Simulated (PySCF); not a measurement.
PySCF input (TPSSh/def2-TZVPD) for bent triplet BeCl2, an excited state (the ground state is a linear singlet):

```python
from pyscf import gto, scf, dft

mol = gto.M(
    atom='''
    Be    0.80158953    0.46523350    0.95117903
    Cl    0.85700303    0.15872987   -1.01800888
    Cl   -1.04561233   -0.26819657    0.79420205
    ''',
    basis='def2-tzvpd',
    charge=0,
    spin=2,
    verbose=4,
)

mf = dft.UKS(mol, xc='tpssh').density_fit(auxbasis='def2-universal-jkfit')
mf.grids.level = 3
mf.conv_tol = 1e-9
mf.max_cycle = 100
mf.max_memory = 1500
mf.kernel()
if not mf.converged:
    mf = mf.newton()
    mf.kernel(mf.make_rdm1())
for _ in range(2):
    mo, _, stable, _ = mf.stability(return_status=True)
    if stable:
        break
    mf.kernel(mf.make_rdm1(mo, mf.mo_occ))
mf.analyze()
```

Output from the last SCF cycle up to MO #104 (of 114):

```
Extra cycle  E= -935.184179805637  delta_E= -1.27e-11  |g|= 3.36e-06  |ddm|= 8.46e-06
converged SCF energy = -935.184179805637  <S^2> = 2.0040856  2S+1 = 3.0027225
uhf_internal: lowest eigs of H = [0.08717117 0.16156781 0.16479431]
<class 'pyscf.df.df_jk.DFUKS'> wavefunction is stable in the internal stability analysis
**** SCF Summaries ****
Total Energy =                        -935.184179805637314
Nuclear Repulsion Energy =              93.548129727086931
One-electron Energy =                -1475.941233528048997
Two-electron Energy =                  447.208923995324767
Two-electron Coulomb Energy =          506.591306864573482
DFT Exchange-Correlation Energy =      -59.382382869248715
HOMO-LUMO gap [eV] =                    -1.646580453518574
**** MO energy ****
                             alpha | beta                alpha | beta
MO #1   energy= -101.423541400362  | -101.419097201603  occ= 1 | 1
MO #2   energy= -101.423538134161  | -101.419094039203  occ= 1 | 1
MO #3   energy= -9.42387148218296  | -9.42019975368658  occ= 1 | 1
MO #4   energy= -9.42386482580239  | -9.42019870578494  occ= 1 | 1
MO #5   energy= -7.17402292295778  | -7.16258790551585  occ= 1 | 1
MO #6   energy= -7.17401428892322  | -7.16257764358742  occ= 1 | 1
MO #7   energy= -7.16440144077722  | -7.16094470346024  occ= 1 | 1
MO #8   energy= -7.16440000583186  | -7.16093785623264  occ= 1 | 1
MO #9   energy= -7.16183251264309  | -7.15957736231461  occ= 1 | 1
MO #10  energy= -7.16182981744172  | -7.1595745564164   occ= 1 | 1
MO #11  energy= -4.04770137999525  | -4.03729899620187  occ= 1 | 1
MO #12  energy= -0.861076713506232 | -0.834508073481594 occ= 1 | 1
MO #13  energy= -0.818134067861617 | -0.790288566376216 occ= 1 | 1
MO #14  energy= -0.459272850556022 | -0.431623975661928 occ= 1 | 1
MO #15  energy= -0.400056812727388 | -0.367087592088273 occ= 1 | 1
MO #16  energy= -0.37789471109765  | -0.365734937493611 occ= 1 | 1
MO #17  energy= -0.373982341837316 | -0.362760513334405 occ= 1 | 1
MO #18  energy= -0.336611873891322 | -0.328814984593805 occ= 1 | 1
MO #19  energy= -0.326131941150373 | -0.24279924930169  occ= 1 | 0
MO #20  energy= -0.182288533224664 | -0.116233943901435 occ= 1 | 0
MO #21  energy= -0.0538528122032957 | -0.0274849176519041 occ= 0 | 0
MO #22  energy= -0.00164242699338311 | 0.00920837798787161 occ= 0 | 0
MO #23  energy= 0.00388681455300934 | 0.0157676416685224 occ= 0 | 0
MO #24  energy= 0.0263014491266356 | 0.0424691495044482 occ= 0 | 0
MO #25  energy= 0.0335032947067518 | 0.0497116969644469 occ= 0 | 0
MO #26  energy= 0.0467257290372365 | 0.057230568569553  occ= 0 | 0
MO #27  energy= 0.0565952100231594 | 0.062779417291056  occ= 0 | 0
MO #28  energy= 0.0603333127219541 | 0.0723401027509903 occ= 0 | 0
MO #29  energy= 0.0619604263998928 | 0.072956065607058  occ= 0 | 0
MO #30  energy= 0.0682660346086117 | 0.0795678969489763 occ= 0 | 0
MO #31  energy= 0.0716640327258814 | 0.0841857796954247 occ= 0 | 0
MO #32  energy= 0.0851314050583262 | 0.0986644500040936 occ= 0 | 0
MO #33  energy= 0.104210585070704  | 0.117295654266736  occ= 0 | 0
MO #34  energy= 0.133906840769236  | 0.144974717986024  occ= 0 | 0
MO #35  energy= 0.158216299075214  | 0.16049273654899   occ= 0 | 0
MO #36  energy= 0.174889941982701  | 0.179623850098089  occ= 0 | 0
MO #37  energy= 0.175705963083496  | 0.1811143376661    occ= 0 | 0
MO #38  energy= 0.177331715511511  | 0.182805281635016  occ= 0 | 0
MO #39  energy= 0.181959243856391  | 0.196975785740672  occ= 0 | 0
MO #40  energy= 0.196254496176942  | 0.202008271538684  occ= 0 | 0
MO #41  energy= 0.204676119269391  | 0.214504467302561  occ= 0 | 0
MO #42  energy= 0.223651732953056  | 0.244020261198469  occ= 0 | 0
MO #43  energy= 0.236367503428889  | 0.249291586412327  occ= 0 | 0
MO #44  energy= 0.255644088520461  | 0.270047621317754  occ= 0 | 0
MO #45  energy= 0.263167317796138  | 0.275647226227321  occ= 0 | 0
MO #46  energy= 0.295289116618058  | 0.308608557004206  occ= 0 | 0
MO #47  energy= 0.326530795242768  | 0.345537730933096  occ= 0 | 0
MO #48  energy= 0.364878797007397  | 0.380174511202419  occ= 0 | 0
MO #49  energy= 0.383066829441947  | 0.393092977533353  occ= 0 | 0
MO #50  energy= 0.431740390750396  | 0.432356693590897  occ= 0 | 0
MO #51  energy= 0.433071295935838  | 0.445018719929426  occ= 0 | 0
MO #52  energy= 0.446120313361375  | 0.456389593004484  occ= 0 | 0
MO #53  energy= 0.484567034874761  | 0.490756152847535  occ= 0 | 0
MO #54  energy= 0.509975722759519  | 0.521688040138385  occ= 0 | 0
MO #55  energy= 0.511607489424897  | 0.525497486834052  occ= 0 | 0
MO #56  energy= 0.524814747068868  | 0.529563045265116  occ= 0 | 0
MO #57  energy= 0.525868967185974  | 0.532256044545467  occ= 0 | 0
MO #58  energy= 0.547817181034365  | 0.563795249457507  occ= 0 | 0
MO #59  energy= 0.564818194385041  | 0.581524004165962  occ= 0 | 0
MO #60  energy= 0.575649276663129  | 0.585275865445097  occ= 0 | 0
MO #61  energy= 0.576934436231343  | 0.596334414526091  occ= 0 | 0
MO #62  energy= 0.579091447950206  | 0.604374086938686  occ= 0 | 0
MO #63  energy= 0.607118646285441  | 0.621532471920819  occ= 0 | 0
MO #64  energy= 0.623035589045556  | 0.630725489794493  occ= 0 | 0
MO #65  energy= 0.635970330755182  | 0.638495766693905  occ= 0 | 0
MO #66  energy= 0.642533374658673  | 0.643119492974477  occ= 0 | 0
MO #67  energy= 0.733478064310878  | 0.737928091914231  occ= 0 | 0
MO #68  energy= 0.75240055301536   | 0.765212653708941  occ= 0 | 0
MO #69  energy= 0.76589957283013   | 0.775297324453015  occ= 0 | 0
MO #70  energy= 0.777971864275897  | 0.783901512166647  occ= 0 | 0
MO #71  energy= 1.03169003271868   | 1.04502375800518   occ= 0 | 0
MO #72  energy= 1.13156579783905   | 1.14165352452268   occ= 0 | 0
MO #73  energy= 1.73367293088616   | 1.75177655644162   occ= 0 | 0
MO #74  energy= 1.78478824365603   | 1.80250864159623   occ= 0 | 0
MO #75  energy= 1.85737789669025   | 1.87355419422161   occ= 0 | 0
MO #76  energy= 1.87357634798567   | 1.88227454775199   occ= 0 | 0
MO #77  energy= 1.89342461615183   | 1.903092852671     occ= 0 | 0
MO #78  energy= 1.89482188532093   | 1.90699907800411   occ= 0 | 0
MO #79  energy= 1.92020050912379   | 1.9455810301971    occ= 0 | 0
MO #80  energy= 1.9289327253307    | 1.94642475949813   occ= 0 | 0
MO #81  energy= 1.93378598197294   | 1.94682471233605   occ= 0 | 0
MO #82  energy= 1.96174317663105   | 1.97785997521916   occ= 0 | 0
MO #83  energy= 2.00350385514383   | 2.03023525608288   occ= 0 | 0
MO #84  energy= 2.03098383087362   | 2.05484603812454   occ= 0 | 0
MO #85  energy= 2.03435944645281   | 2.05599703792589   occ= 0 | 0
MO #86  energy= 2.03729463358843   | 2.05951464662989   occ= 0 | 0
MO #87  energy= 2.04037259772651   | 2.05960309545596   occ= 0 | 0
MO #88  energy= 2.04328660939421   | 2.05982401740998   occ= 0 | 0
MO #89  energy= 2.07817153634181   | 2.10662807584177   occ= 0 | 0
MO #90  energy= 2.10567834332793   | 2.11728353032923   occ= 0 | 0
MO #91  energy= 2.11629868171621   | 2.13956418358797   occ= 0 | 0
MO #92  energy= 2.13438955321383   | 2.14812425358493   occ= 0 | 0
MO #93  energy= 2.13514164106981   | 2.1565018798432    occ= 0 | 0
MO #94  energy= 2.23211498188178   | 2.24764129043968   occ= 0 | 0
MO #95  energy= 2.28653584194545   | 2.30451087810249   occ= 0 | 0
MO #96  energy= 2.29268281747746   | 2.3070766275178    occ= 0 | 0
MO #97  energy= 2.29710373188392   | 2.30977650307906   occ= 0 | 0
MO #98  energy= 2.36432683043059   | 2.38011776028785   occ= 0 | 0
MO #99  energy= 2.37990510973054   | 2.39804311293546   occ= 0 | 0
MO #100 energy= 2.44640335801816   | 2.46834614051663   occ= 0 | 0
MO #101 energy= 2.51813365737842   | 2.53402152901944   occ= 0 | 0
MO #102 energy= 2.53371143073989   | 2.55420190231544   occ= 0 | 0
MO #103 energy= 5.20702489905678   | 5.21541417699283   occ= 0 | 0
MO #104 energy= 5.73879589904877   | 5.75351165226361   occ= 0 | 0
```
